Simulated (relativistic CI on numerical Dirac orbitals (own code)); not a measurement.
**The 75-electron sequence from Re to Pa16+**

These numbers are calculated, not measured: Dirac-Coulomb-Breit CI, orbitals from a KLI potential per configuration, QED by a radiative potential, unscaled Slater integrals (own radial code, finite nucleus).

Configuration list (outside the closed core [Kr] 4d10 4f14): 5s²5p⁶5d⁷, 5s²5p⁶5d⁶6s, 5s²5p⁶5d⁶5f, 5s²5p⁵5d⁸, 5s5p⁶5d⁸, 5s²5p⁶5d⁵6s², 5s²5p⁶5d⁶6p. Double excitations out of closed p, d and f shells are left out; levels of such configurations are missing from the list, as are those of other unlisted configurations, and high levels can miss mixing partners.

Energies above each ion's lowest level, in cm⁻¹. Levels are followed by their leading LS label, which can pass from one level to another where the coupling changes.

```tsv
Ion	5s²5p⁶5d⁷ ⁴F9/2	5s²5p⁶5d⁷ ⁴F7/2	5s²5p⁶5d⁷ ⁴F3/2	5s²5p⁶5d⁷ ⁴P1/2	5s²5p⁶5d⁷ ⁴P5/2
Re					
Os+	9939.9	13359.5	13747.0	16912.2	
Ir2+	0.0	6428.9	8535.4	16069.9	12203.4
Pt3+	0.0	8648.1	10740.7	21197.0	17449.1
Au4+	0.0	11033.5	19220.5	25130.3	21099.7
Hg5+	0.0	13643.7	22694.1	28921.5	24617.2
Tl6+	0.0	16499.9	26367.3	32780.5	28281.8
Pb7+	0.0	19615.8	30260.3	36792.4	32179.8
Bi8+	0.0	23003.1	34386.6	41004.6	36342.2
At10+	0.0	30637.3	43395.3	50148.3	45511.0
Rn11+	0.0	34906.9	48307.2	55124.2	50536.0
Fr12+	0.0	39493.2	53510.2	60393.5	55867.0
Ra13+	0.0	44408.1	59019.5	65972.8	61515.4
Ac14+	0.0	49663.6	64849.8	71877.4	67492.8
Th15+	0.0	55272.6	71016.4	78122.9	73812.4
Pa16+	0.0	61246.9	77533.3	84723.4	80486.3
```

In the calculation the lowest level changes from 5s²5p⁶5d⁵6s² ⁶S5/2 to 5s²5p⁶5d⁶6s ⁶D9/2 at Os+; from 5s²5p⁶5d⁶6s ⁶D9/2 to 5s²5p⁶5d⁷ ⁴F9/2 at Ir2+.

Between Z = 88 and 91 the energy of 5s²5p⁶5d⁷ ⁴F7/2 follows a local power law Z^9.6. For orientation: electrostatic splittings inside a shell grow about linearly with the screened charge, excitations that change n as its square, and fine structure as its fourth power; written in Z itself the exponents are larger, since the screened charge grows faster in proportion.

The members near neutrality are the least accurate: they can be off by several eV, miss lower levels of configurations outside the list, or start from a wrong lowest level.

Run times: 16 timed runs behind this took 1 to 1.3 s of wall time each (median 1.1 s), on one thread of Arm Neoverse N1. The hosts were shared with other jobs, which can slow a run.
